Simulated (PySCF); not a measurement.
C$_{2}$H$_{9}$AlN (SMILES [CH3][Al+]([CH3])<-[NH3]), charge +1, singlet, geometry from GFN2-xTB (such geometries of metal compounds can be far from the true shape).

Here is a job for PySCF.
```python
from pyscf import gto, scf, dft, solvent

mol = gto.M(
    atom='''
Al    0.009341    0.346805    0.087516
C     1.481213    0.987825   -1.044745
H     2.447377    0.561796   -0.743883
H     1.591418    2.077571   -1.003231
H     1.328727    0.721910   -2.099664
C    -1.448311    0.439855    1.401399
H    -2.382063    0.019062    1.004023
H    -1.666976    1.469858    1.705801
H    -1.212307   -0.115748    2.318477
N    -0.038135   -1.667588   -0.416382
H    -0.706438   -1.857158   -1.166346
H    -0.316857   -2.262549    0.367333
H     0.865217   -2.016177   -0.745473
''',
    basis='6-31g',
    charge=1,
    spin=0,
    verbose=4,
)

mf = dft.RKS(mol)
mf.xc = 'b3lyp'
mf = mf.PCM()
mf.with_solvent.method = 'IEF-PCM'
mf.with_solvent.eps = 7.4257
mf.with_solvent.lebedev_order = 41
mf.kernel()
```

Question: What does this run give for the nuclear repulsion energy, total energy, Mulliken (on the basis functions themselves) charges in atom order, HOMO energy, HOMO-LUMO gap, number of basis functions?

Answer: 
| Quantity | Result |
|---|---|
| nuclear repulsion energy | 158.7107 Eh |
| total energy | -378.6820 Eh |
| Mulliken (on the basis functions themselves) charges in atom order | Al1 1.15, C2 -0.80, H3 0.20, H4 0.19, H5 0.20, C6 -0.80, H7 0.20, H8 0.19, H9 0.20, N10 -0.94, H11 0.40, H12 0.40, H13 0.40 |
| HOMO energy | -8.71 eV |
| HOMO-LUMO gap | 7.20 eV |
| number of basis functions | 58 |

Question: Roughly what does it cost on one core?

Answer: around 70 core-seconds (rough).
